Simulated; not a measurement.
Harmonic frequencies (cm⁻¹) at PBE0-D4/def2-TZVP from the program: 107, 124, 166, 174, 198, 282, 295, 409, 593, 696, 716, 735, 752, 945, 2187, 2443, 2703, 3883.

Each molecule was computed in one conformer, which needn't be the lowest.

Which molecule is it?
A. `[BH2][GeH2][PH2]`
B. `ClB1O[SiH2]S1`
C. `[OH][GeH]([SH])[SeH]`
D. `B1[CH2][InH][O]1`

C.

Wall-clock times of runs on species here: PBE0-D4/def2-TZVP vibrational analysis (4 runs), 1.9 to 2.9 min each. They ran on 2 to 4 threads of various Arm Neoverse and Intel Xeon processors (where recorded). Some shared hosts; development build.
